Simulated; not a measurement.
Relaxation path of C2H10OSi2 (intended: SMILES OCC([SiH3])[SiH3]) (positions of O1 and Si5 exchanged). Level of theory: PBE/def2-TZVP, restricted as run.

```xyz
15

O     -1.7945     0.4905    -0.3369
C      0.3596    -0.2870     1.2842
C     -0.1770    -0.4374    -0.1420
Si     1.0446     0.2202    -1.4070
Si     1.5015    -1.0816     1.4534
H      1.8076    -0.9293     2.3851
H      0.6065     0.7797     1.4900
H     -0.4202    -0.6157     2.0079
H     -0.3658    -1.5108    -0.3556
H      1.2983     1.6460    -1.1512
H      0.4891     0.0553    -2.7586
H      2.3071    -0.5268    -1.3077
H     -2.7793    -0.0370     0.6190
H     -1.5760     1.9209    -0.0748
H     -2.3016     0.3133    -1.7057
```
Charge 0, spin multiplicity 1.

Energy above the end point at the optimiser's evaluations (trial steps that it rejected included):

(evaluation, kcal/mol): (1, 415.73); (7, 109.78); (12, 60.67); (18, 1.34); (24, 0.88); (29, 0.81); (35, 0.69); (40, 0.74); (46, 0.09); (52, 0.01); (57, 0.00); (63, 0.00)

Distances along the way (Å):

```tsv
evaluation	H10–H14	O1–C2	O1–H6	C3–Si5
1	3.08	2.81	4.73	2.40
13	3.69	3.36	5.77	2.95
25	4.30	4.08	6.34	2.95
38	3.46	4.45	6.88	2.96
50	2.42	4.63	7.02	2.95
63	2.56	4.70	7.12	2.95
```

Outcome: it ends as a complex of C2H8Si2 + H2O (closest contact H10···H14 2.6 Å), SMILES O.[SiH]CC[SiH3]; minimum of the loosely bound pieces (C1). Distances between the pieces and their soft modes are only loosely converged. Another start of this set ends 35.2 kcal/mol lower at this level (the intended structure, SMILES OCC([SiH3])[SiH3]; C1).
